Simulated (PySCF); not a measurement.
Trends in electronic spectra. Level of theory: PySCF, TDDFT CAM-B3LYP/def2-SVPD, vertical, gas phase, core orbitals frozen in the response. Geometries: GFN2-xTB; one conformer of each isolated species. Triplets are in the Tamm–Dancoff approximation. Ions are computed without counter-ions or solvent.

Task: Rank by computed HOMO–LUMO gap, lowest first.
A. `F[PH+](F)F`
B. `C=CC(=O)C(=O)CC`
C. `C([C@@H]1C([C@@H](C1)C#C)=O)Cl`
D. `COC(=O)[C@@H](F)CCl`
E. `C=CCCC(=O)O[SiH3]`
F. `CCOC1=CC=CO1`
G. `CO[C@H]1C(=O)C=C1C`

Result: B (6.95 eV), G (8.04 eV), F (8.46 eV), C (8.59 eV), E (9.97 eV), D (10.44 eV), A (15.42 eV).

```csv
SMILES,gap (eV),LUMO (eV),α (au),f (S1),S1 (eV),first f ≥ 0.01 (nm),S1 mainly
C=CC(=O)C(=O)CC,6.95,-1.74,77.5,0.000,2.67,236,H→L (95%)
CO[C@H]1C(=O)C=C1C,8.04,-0.16,76.9,0.001,3.91,198,H→L (89%)
CCOc1ccco1,8.46,1.35,75.9,0.002,5.75,212,H→L (77%)
C#C[C@@H]1C[C@H](CCl)C1=O,8.59,-0.25,93.3,0.003,4.15,191,H→L (80%)
C=CCCC(=O)O[SiH3],9.97,0.96,89.1,0.002,5.83,168,H-1→L (43%)
COC(=O)[C@@H](F)CCl,10.44,0.50,70.7,0.001,5.88,155,H→L (54%)
F[PH+](F)F,15.42,-6.39,20.1,0.000,11.10,108,H→L/L+1 (≥68%)
```

H and L stand for HOMO and LUMO. A slash joins orbitals within 0.01 eV of each other, whose weights are summed (≥ marks a lower bound).

Run times: 7 timed runs behind this (TDDFT CAM-B3LYP/def2-SVPD; inputs of 5 to 18 atoms) needed 18 s to 3.3 min of wall time each (median 45 s), on one thread of various AMD EPYC and Intel Xeon processors (where recorded). Some hosts were shared, so the times are rough.
